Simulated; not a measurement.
Sr XIII, 26 electrons, occupied as [Ar] 3d8 (the NIST ground configuration).

All-electron calculation, Dirac Kohn-Sham, PBE, spin-unpolarised, spherical densities, point nucleus; open shells fill j = l - 1/2 first. Program: a radial shooting solver on a logarithmic mesh with Libxc functionals.

Energy parts (eV):
| part | energy |
|---|---|
| total | -84996.796 |
| kinetic | 87605.591 |
| electron-nucleus | -197826.390 |
| Hartree | 27843.742 |
| exchange-correlation | -2619.739 |

Orbitals (lengths in bohr, moments of r in powers of bohr):
[
 {"orbital": "1s1/2", "occ.": "2", "eigenvalue (eV)": "-16218.68", "<r>": "0.03916", "small-component weight": "1.91e-02"},
 {"orbital": "2s1/2", "occ.": "2", "eigenvalue (eV)": "-2440.531", "<r>": "0.1720", "small-component weight": "3.84e-03"},
 {"orbital": "2p1/2", "occ.": "2", "eigenvalue (eV)": "-2247.395", "<r>": "0.1473", "small-component weight": "3.84e-03"},
 {"orbital": "2p3/2", "occ.": "4", "eigenvalue (eV)": "-2178.828", "<r>": "0.1514", "small-component weight": "3.74e-03"},
 {"orbital": "3s1/2", "occ.": "2", "eigenvalue (eV)": "-595.0699", "<r>": "0.4788", "small-component weight": "1.03e-03"},
 {"orbital": "3p1/2", "occ.": "2", "eigenvalue (eV)": "-524.7189", "<r>": "0.4740", "small-component weight": "9.81e-04"},
 {"orbital": "3p3/2", "occ.": "4", "eigenvalue (eV)": "-513.3903", "<r>": "0.4831", "small-component weight": "9.55e-04"},
 {"orbital": "3d3/2", "occ.": "4", "eigenvalue (eV)": "-391.1244", "<r>": "0.4598", "small-component weight": "8.55e-04"},
 {"orbital": "3d5/2", "occ.": "4", "eigenvalue (eV)": "-389.0250", "<r>": "0.4626", "small-component weight": "8.48e-04"}
]

The highest occupied level is 3d5/2 at -389.03 eV. For comparison, the ionisation energy in NIST's Atomic Spectra Database is 408 eV (theoretical). In exact Kohn-Sham theory the highest level is minus the ionisation energy, but local and semilocal functionals leave it too shallow, through self-interaction and a potential that decays too fast; potentials with the right tail come closer. Summed over all electrons, <r^2> = 4.400 bohr^2, which gives a Langevin (diamagnetic) susceptibility term of -3.48 x 10^-6 cm^3/mol.

Beside tabulated values, note that spin-unpolarised runs miss the spin-polarisation part of the exchange energy of open shells.

Time and hardware: the calculation behind this took 0.11 s on one thread (processor not recorded).
